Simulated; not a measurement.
Molecule: dimethoxygermane, C2H8GeO2, charge 0, multiplicity 1. SMILES: [O]([GeH2][O]C)C

Atoms: C1, O2, Ge3, O4, C5, H6, H7, H8, H9, H10, H11, H12, H13. Bonds: C1-O2, C1-H6, C1-H7, C1-H8, O2-Ge3, Ge3-O4, Ge3-H9, Ge3-H10, O4-C5, C5-H11, C5-H12, C5-H13.

Optimised bond lengths (Å) and angles (degrees) at several levels: HF/def2-TZVP with the program; SVWN5/def2-TZVP with the program; PBE/def2-TZVP with the program; r2SCAN/def2-TZVP with the program; B3LYP-D3(BJ)/def2-TZVP with the program.

```tsv
coordinate	HF/def2-TZVP	SVWN5/def2-TZVP	PBE/def2-TZVP	r2SCAN/def2-TZVP	B3LYP-D3(BJ)/def2-TZVP
C1-O2	1.397	1.405	___	1.422	1.420
C1-H6	1.086	1.108	___	1.097	1.095
C1-H7	1.082	1.102	___	1.092	1.091
C1-H8	1.088	1.109	___	1.098	1.096
O2-Ge3	1.749	1.771	___	1.777	1.783
Ge3-O4	1.749	1.771	___	1.777	1.783
Ge3-H9	1.529	1.539	___	1.532	1.535
O4-C5	1.397	1.405	___	1.422	1.420
O2-C1-H6	111.7	112.1	___	111.8	111.8
O2-C1-H7	108.4	108.2	___	107.7	107.8
H6-C1-H7	108.4	108.3	___	108.7	108.6
H6-C1-H8	108.3	107.8	108.3	108.4	108.4
C1-O2-Ge3	123.7	115.9	___	117.5	119.2
```

Problem. Some entries are withheld; supply them.

Solution. 
- C1-O2, PBE/def2-TZVP: 1.427
- C1-H6, PBE/def2-TZVP: 1.104
- C1-H7, PBE/def2-TZVP: 1.100
- C1-H8, PBE/def2-TZVP: 1.106
- O2-Ge3, PBE/def2-TZVP: 1.799
- Ge3-O4, PBE/def2-TZVP: 1.799
- Ge3-H9, PBE/def2-TZVP: 1.546
- O4-C5, PBE/def2-TZVP: 1.427
- O2-C1-H6, PBE/def2-TZVP: 112.0
- O2-C1-H7, PBE/def2-TZVP: 107.5
- H6-C1-H7, PBE/def2-TZVP: 108.5
- C1-O2-Ge3, PBE/def2-TZVP: 118.0
